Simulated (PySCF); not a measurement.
# NMR parameters of (H2Al-mu-I)2

(H2Al-mu-I)2, Al2H4I2, point group C2v.

Geometry:
| atom | x (Å) | y (Å) | z (Å) |
| --- | --- | --- | --- |
| Al1 | -1.309 | -0.089 | 1.230 |
| H2 | -1.114 | -1.206 | 2.328 |
| H3 | -2.502 | 0.937 | 1.089 |
| I4 | 0.982 | 1.313 | 1.103 |
| Al5 | 1.346 | 0.065 | -1.247 |
| H6 | 1.221 | 1.156 | -2.382 |
| H7 | 2.501 | -0.992 | -1.043 |
| I8 | -0.987 | -1.269 | -1.161 |

GIAO calculations in PySCF 2.14.0 with density-fitted response routines on the PBE0-D3(BJ)/def2-SVP structure: isolated species, scalar relativity only through the core potential, equivalent atoms averaged; basis pcSseg-1 (pcSseg-2 on Al, def2-TZVP on I).

Q: Give the isotropic shieldings (ppm) with B3LYP, PBE, PBE0.

A: 
| atoms | environment | B3LYP | PBE | PBE0 |
| --- | --- | --- | --- | --- |
| Al1/Al5 | aluminium bonded to 2 I, 2 H | 400.0 | 393.0 | 411.2 |
| H2/H3/H6/H7 | hydrogen on an aluminium bonded to 2 I | 26.14 | 25.65 | 25.93 |
| HOMO–LUMO gap (eV) | – | 6.19 | 4.67 | 6.58 |

Q: And the chemical shifts, against references computed in the same way?

A: 
| atoms | nucleus, reference | B3LYP | PBE | PBE0 |
| --- | --- | --- | --- | --- |
| Al1/Al5 | 27Al, [Al(H2O)6]3+ | 171.1 | 167.8 | 165.0 |
| H2/H3/H6/H7 | 1H, TMS | 5.24 | 5.54 | 5.34 |

Q: Which part of the shielding of Al1/Al5 depends on the functional?

A: Diamagnetic: B3LYP 792, PBE 793, PBE0 792 ppm; paramagnetic: B3LYP -392, PBE -400, PBE0 -381 ppm. The diamagnetic part, set mainly by inner electrons, hardly moves; the paramagnetic part goes with low-lying magnetically allowed excitations and carries the spread.

I is described by an effective core potential, so it has no shielding of its own here; spin–orbit effects on the atoms bonded to it, which can be large, are absent, and the values of these neighbours are rough.

Time and hardware: 3 timed runs behind this (inputs of 8 atoms) took 24 to 34 s of wall time each, on one thread of Arm Neoverse V1. The hosts were shared with other jobs, which can slow a run.
